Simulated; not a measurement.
`F[SiH2][CH2][GeH3]` + `[AlH2][SH]` → `F[SiH2][S][AlH2]` + `[CH3][GeH3]` at 700 K and 1 bar (ligand exchange at the Si–C bond).

Isolated molecules relaxed with PBE0-D4/def2-TZVP; ΔE leaves out vibrations. CBS: MP2 limit from def2 TZ/QZ plus the TZ coupled-cluster correction, frozen cores. This one scheme is used for every species. For Ge outer-core shells are correlated without core-valence functions, which leaves a few kJ/mol of doubt a bond. Scalar relativity is left out up to krypton. One conformer a species, not always the lowest.

| species | CCSD(T)/CBS energy (Eh) | H − E (kJ/mol) | S (J/(mol·K)) |
| --- | --- | --- | --- |
| `F[SiH2][CH2][GeH3]` | -2507.31330 | 266.7 | 486.3 |
| `[AlH2][SH]` | -641.61836 | 102.7 | 330.6 |
| `F[SiH2][S][AlH2]` | -1031.18703 | 166.8 | 454.4 |
| `[CH3][GeH3]` | -2117.76728 | 208.6 | 348.2 |

H − E and S are ideal-gas, rigid-rotor, harmonic terms from PBE0-D4/def2-TZVP, for one conformer and one mirror image of each species. 1 Eh = 2625.50 kJ/mol, R = 8.31446 J/(mol·K).

Problem. By hand: ΔE, ΔH, ΔS and ΔG.

Solution. ΔE = (-1031.18703) + (-2117.76728) − (-2507.31330) − (-641.61836) = -0.02265 Eh = -59.5 kJ/mol. Δ(H − E) = 166.8 + 208.6 − 266.7 − 102.7 = 6.0, so ΔH = -53.5 kJ/mol. ΔS = 454.4 + 348.2 − 486.3 − 330.6 = -14.3 J/(mol·K). ΔG = -53.5 − 700 × (-14.3)/1000 = -43.5 kJ/mol.

Problem. By hand: the equilibrium constant, and the temperature at which ΔG would vanish if ΔH and ΔS stayed fixed.

Solution. log₁₀ K = −ΔG/(RT ln 10) = 3.2. ΔG = 0 at ΔH/ΔS = 3741 K, far beyond where these terms or the molecules hold.

The number of gas molecules stays the same, so ΔS is small and ΔH decides. A doubt of 5 kJ/mol in ΔE shifts log₁₀ K by 0.4 here. Other conformers and mirror images would add mixing entropy, several J/(mol·K) or more a flexible species. Modes under 60 cm⁻¹, often nearly free rotors, make the harmonic entropy too high. These are equilibria of isolated gas molecules and say nothing of rates. Largest T1 diagnostic: 0.012 (customary marks: 0.02 for closed shells, 0.045 for open ones).

Wall-clock times of runs on species here (5 to 11 atoms): PBE0-D4/def2-TZVP relaxation (4 runs), 9 to 48 s each; PBE0-D4/def2-TZVP vibrational analysis (4 runs), 32 s to 2.2 min each. They ran on 2 to 4 threads of Arm Neoverse V1 (where recorded). Some hosts were shared, so the times are rough. The program was a development build.
